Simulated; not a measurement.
The numbers below are computed, except where a source is named.
Mean orbital radii <r> (bohr) of neutral rutherfordium, [Rn] 5f14 6d2 7s2, at several levels of relativity; Dirac values are averaged over j with weights 2j + 1. Spin-unpolarised spherical Kohn-Sham, BLYP, point nucleus unless stated (finite: rms radius 5.9532 fm), a radial shooting solver on a logarithmic mesh with Libxc functionals. A level marked "c x" has the speed of light scaled by that factor and shares open shells by 2j + 1; other Dirac levels either fill j = l - 1/2 first or share by 2j + 1.

shell       non-rel.  scalar-rel.  Dirac, c x 2  Dirac, c x 3  change of magnitude, last against first (%)
4p            0.3092       0.2876        0.3035        0.3067                                        -0.82
4d            0.3015       0.2970        0.3002        0.3009                                        -0.19
4f            0.2813       0.2851        0.2821        0.2817                                        +0.12
5s            0.6230       0.5240        0.6012        0.6135                                        -1.53
5p            0.6425       0.5997        0.6312        0.6375                                        -0.78
5d            0.6931       0.6881        0.6916        0.6924                                        -0.10
6s             1.405        1.138         1.347         1.379                                        -1.79
6p             1.575        1.462         1.546         1.562                                        -0.80
5f            0.8827       0.9429        0.8954        0.8881                                        +0.62
6d             2.488        2.863         2.555         2.516                                        +1.15
7s             4.092        3.274         3.925         4.020                                        -1.76
7p (empty)     5.599        5.639         5.577         5.589                                        -0.17

Timing: 4 timed runs behind this took 0.22 to 0.33 s of wall time each, on one thread (processor not recorded).
